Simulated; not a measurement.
Numerical settings for neutral hassium, [Rn] 5f14 6d6 7s2. All-electron calculation, Dirac Kohn-Sham, PBE, spin-unpolarised, spherical densities, finite nucleus; open shells are shared between the two j in proportion to 2j + 1; Fermi nuclear charge, rms radius 5.97 fm (estimated from 0.836 A^(1/3) + 0.57 fm). Program: a radial shooting solver on a logarithmic mesh with Libxc functionals. The defaults (mesh step 0.008 in ln r, mesh end at 40 bohr or more with all orbitals vanishing there, Anderson mixing 0.5 over 9 steps, residual threshold near 1e-9 with the energy settled to 1e-9 hartree or 1e-11 of itself, here a cap of 69 iterations) give E = -42861.234 hartree and 6d5/2 at -4.490 eV in 15 iterations. Run on one thread of a shared host, so times are rough (Arm Neoverse N1): 0.28 s of CPU time, 0.28 s wall, 15 iterations on 2440 mesh points. Changes against that run (0 stands for a change within the tolerance of the run):

setting                    iterations         converged  E (mhartree)  e(6d5/2) (meV)  CPU (s)
mesh step in ln r 0.03             15               yes       +0.0449               0      0.1
mesh step in ln r 0.02             15               yes      +0.00427               0     0.13
mesh step in ln r 0.12              4                no      diverged               -     0.02
mesh end (bohr) 20                 15               yes             0               0     0.27
mesh end (bohr) 2                  14  level above zero     +2.28e+04       +8.75e+04     0.19
residual threshold 1e-05           11               yes             0          -0.291     0.24
residual threshold 0.1             10               yes             0           -1.88     0.22
mixing 0.2                         19               yes             0               0     0.35
linear mixing, mixing 0.5          31               yes             0               0     0.45
linear mixing, mixing 0.8          69                no     +5.99e+04       -1.25e+05      2.6
mixing history 2                   21               yes             0               0     0.34
iteration cap 2                     2                no     +3.06e+03       -7.05e+03     0.06

Settled on a wrong energy, with an occupied level pushed above zero by the early mesh end: mesh end (bohr) 2 (+22.8 hartree). Apart from these: no run marked as converged misses the energy by more than 1 mhartree. A mesh that ends early acts as a hard wall.
